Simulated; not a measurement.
Exchange energies: the exact (Fock) value of the Kohn-Sham orbitals and density-functional approximations, in hartree. Species: P [Ne] 3s2 3p3; Ba2+ [Xe]; Te24+ [Ar] 3d10. All-electron calculation, non-relativistic Kohn-Sham, LDA (Slater exchange, Perdew-Wang correlation), spin-polarised, spherical densities, point nucleus. Program: a radial shooting solver on a logarithmic mesh with Libxc functionals. Every spin shell is full or empty, so the densities are truly spherical. Functionals are evaluated on that one density, not self-consistently.

functional         P      Ba2+     Te24+
exact       -22.5568  -188.765  -145.174
LDA          -20.743   -179.99   -137.13
B88          -22.563   -188.80   -144.91
PBEsol       -21.768   -184.64   -141.32
PW91         -22.538   -188.75   -144.77
B86b         -22.587   -188.73   -144.83
EV93         -22.861   -188.04   -144.85
r2SCAN       -22.569   -188.50   -144.89
TASK         -21.888   -184.64   -142.21

Cost: 3 timed runs behind this needed 0.18 to 0.31 s of wall time each, on one thread (processor not recorded).
